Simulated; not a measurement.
`BC(F)BC` + `O/C([SiH3])=C(\O)S` → `B/C(O)=C(/O)[SiH3]` + `CBC(F)S`  (redistribution)

Calculated with an electronic-structure code (gas phase, PBE0-D4/def2-TZVP geometries, no zero-point term in ΔE). CBS: MP2 limit from def2 TZ/QZ plus the TZ coupled-cluster correction, frozen cores. Double bonds are as drawn, so ΔE can hold a change between cis and trans. DFT in def2-TZVPP. Each species was taken in one conformer, which may not be the lowest. Close contacts that the SMILES don't draw, and that count in the energies: S···B 2.17 Å in `CBC(F)S`.

```tsv
level	ΔE (kcal/mol)
PBE	-11.2
CCSD(T)/def2-TZVPP	-8.7
MP2/def2-QZVPP	-8.8
MP2/CBS(def2)	-8.6
```

**Question.** What does CCSD(T)/CBS give? (Estimate.)

**Answer.** Computed: -8.2 kcal/mol. The listed levels differ from it by -3.0, -0.5, -0.6, -0.4 kcal/mol.

Largest T1 diagnostic among the species: 0.015.

In def2-TZVPP, CCSD(T) changes the Hartree–Fock value by −7.4 kcal/mol (the triples alone add −1.8 kcal/mol) and MP2 changes it by −7.8 kcal/mol. From PBE to PBE0 (25 % exact exchange), in def2-TZVPP and without D4, ΔE moves by +2.0 kcal/mol.

CCSD(T)/CBS has its own doubt, a few kJ/mol and more with outer-core shells, so smaller differences from it don't rank the levels.

Wall-clock times of runs on species here: CCSD(T)/def2-TZVPP single point (4 runs), 3.8 s to 16 min each. They ran on 2 to 4 threads of various AMD EPYC and Arm Neoverse processors, plus one NVIDIA H100 GPU for one of the runs. Shared hosts and GPUs; development build.
